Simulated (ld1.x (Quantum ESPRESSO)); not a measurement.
# Building the PAW potential for Cm (PBE, scalar-relativistic).

Cm, PAW, made with ld1.x (Quantum ESPRESSO) 7.5 (PBE, scalar-relativistic). Core [Rn], reference 5f7 6d2 7s1 7p0. Waves: 7s (bound): rcut 2.85, rcutus 3.90 bohr; 7s channel at 4.35 Ry: rcut 2.85, rcutus 3.90 bohr; 7p (bound, empty): rcut 3.85, rcutus 4.30 bohr; 7p channel at 0.3 Ry: rcut 3.85, rcutus 4.30 bohr; 6d (bound): rcut 0.75, rcutus 0.95 bohr; 6d channel at 0.55 Ry: rcut 0.75, rcutus 0.95 bohr; 5f (bound): rcut 1.25, rcutus 1.55 bohr; 5f channel at 0.55 Ry: rcut 1.25, rcutus 1.55 bohr. Local part: all-electron potential smoothed inside 2.20 bohr (lloc = -1). Core correction: a·sin(br)/r model core inside 0.85 bohr. Augmentation charge: BESSEL, radius 0.65 bohr.

All-electron outer shells of the reference configuration (PBE, scalar-relativistic, ld1.x):

| shell | level (eV) | outermost node (bohr) | outermost maximum (bohr) |
| --- | --- | --- | --- |
| 6s | -55.28 | 0.72 | 1.23 |
| 6p | -25.25 | 0.82 | 1.49 |
| 5f | -6.07 | 0.40 | 0.91 |
| 7s | -4.27 | 1.61 | 3.27 |
| 6d | -1.64 | 0.98 | 2.28 |
| 7p | -1.06 | 2.07 | 5.01 |

Question: Does this generation succeed?

Answer: No. ld1.x (Quantum ESPRESSO) 7.5 stopped with "run_pseudo: Errors in PS-KS equation": the pseudo-atom solver did not find the valence states with the expected number of nodes, which is the usual sign of a ghost state. The 6d radius of 0.95 bohr lies inside the outermost node of the all-electron wave at 0.98 bohr. Before that it printed "Warning: n=3, l=2 expected 0 nodes, found 1".

Time and hardware: the run behind this lasted 1.2 s of wall time on one thread (processor not recorded).
